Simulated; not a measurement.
Reactions of C₃H₈FGaO (`CC[O][Ga]([CH3])[F]`).

Program: an electronic-structure code. Geometries: PBE0-D4/def2-TZVP. ΔE: electronic, gas phase. CCSD(T)/CBS adds triple-zeta CCSD(T) − MP2 to the extrapolated MP2 energy (def2 sets, frozen cores). This one scheme is used for every species. DFT in def2-TZVPP. For Ga, Ge, Se outer-core shells are correlated without core-valence functions, which leaves a few kJ/mol of doubt a bond. Scalar relativity is left out up to krypton. Each species was taken in one conformer, which may not be the lowest.

```json
{"reaction": "`CC[O][Ga]([CH3])[F]` + `OB(O)S` → `[CH3][Ga]([F])[SH]` + `CCOB(O)O`", "PBE-D4 (kJ/mol)": "-96", "r2SCAN-D4 (kJ/mol)": "-102", "ωB97M-V (kJ/mol)": "-105"}
{"reaction": "`CC[O][Ga]([CH3])[F]` + `OB(O)S` → `COB(O)S` + `C[O][Ga]([CH3])[F]`", "PBE-D4 (kJ/mol)": "67", "r2SCAN-D4 (kJ/mol)": "67", "ωB97M-V (kJ/mol)": "68"}
{"reaction": "`CC[O][Ga]([CH3])[F]` + `NC[SiH3]` → `[CH3][Ga]([F])[SiH3]` + `CCOCN`", "PBE-D4 (kJ/mol)": "55", "r2SCAN-D4 (kJ/mol)": "65", "ωB97M-V (kJ/mol)": "69"}
{"reaction": "`CC[O][Ga]([CH3])[F]` + `CSCF` → `C[S][Ga]([CH3])[F]` + `CCOCF`", "PBE-D4 (kJ/mol)": "-25", "r2SCAN-D4 (kJ/mol)": "-25", "ωB97M-V (kJ/mol)": "-24"}
{"reaction": "`CC[O][Ga]([CH3])[F]` + `O=C[SeH]` → `[CH3][Ga]([F])[SeH]` + `CCOC=O`", "PBE-D4 (kJ/mol)": "-91", "r2SCAN-D4 (kJ/mol)": "-95", "ωB97M-V (kJ/mol)": "-102"}
{"reaction": "`CC[O][Ga]([CH3])[F]` + `[SH][GeH3]` → `[CH3][GeH2][SH]` + `C[O][Ga]([CH3])[F]`", "PBE-D4 (kJ/mol)": "-11", "r2SCAN-D4 (kJ/mol)": "-12", "ωB97M-V (kJ/mol)": "-11"}
{"reaction": "`CC[O][Ga]([CH3])[F]` + CH₃SH → `C[S][Ga]([CH3])[F]` + ethanol", "PBE-D4 (kJ/mol)": "-27", "r2SCAN-D4 (kJ/mol)": "-23", "ωB97M-V (kJ/mol)": "-21"}
{"reaction": "`CC[O][Ga]([CH3])[F]` + `BCBC` → `B[CH2][Ga]([CH3])[F]` + `CBOCC`", "PBE-D4 (kJ/mol)": "-98", "r2SCAN-D4 (kJ/mol)": "-94", "ωB97M-V (kJ/mol)": "-96"}
{"reaction": "`CC[O][Ga]([CH3])[F]` + `BOC` → `C[O][Ga]([CH3])[F]` + `BOCC`", "PBE-D4 (kJ/mol)": "10", "r2SCAN-D4 (kJ/mol)": "10", "ωB97M-V (kJ/mol)": "10"}
{"reaction": "`CC[O][Ga]([CH3])[F]` + `CB[SiH3]` → `C[BH][Ga]([CH3])[F]` + `CCO[SiH3]`", "PBE-D4 (kJ/mol)": "-18", "r2SCAN-D4 (kJ/mol)": "-22", "ωB97M-V (kJ/mol)": "-30"}
```

Problem. Give the CCSD(T)/CBS values in the same order. (An estimate is asked.)

Solution. The program gave: -102, 70, 75, -22, -95, -14, -21, -96, 10, -27 kJ/mol.

Largest T1 diagnostic: 0.015, for `O=C[SeH]`.

Wall times of runs on species here (5 to 14 atoms): PBE-D4/def2-TZVPP single point (27 runs), 0.4 to 5.5 s each on 2 to 4 threads, plus one NVIDIA H100 GPU for 2 of the runs; r2SCAN-D4/def2-TZVPP single point (27 runs), 0.65 to 14 s each on 2 to 4 threads, plus one NVIDIA H100 GPU for 2 of the runs; PBE0-D4/def2-TZVP relaxation (27 runs), 2.7 to 92 s each on 2 to 4 threads, plus one NVIDIA H100 GPU for 5 of the runs; PBE0-D4/def2-TZVP vibrational analysis (20 runs), 7.5 s to 5 min each on 2 to 4 threads, plus one NVIDIA H100 GPU for 2 of the runs. They ran on various AMD EPYC, Arm Neoverse and Intel Xeon processors (where recorded). Some hosts and some GPUs were shared, and the program was a development build.
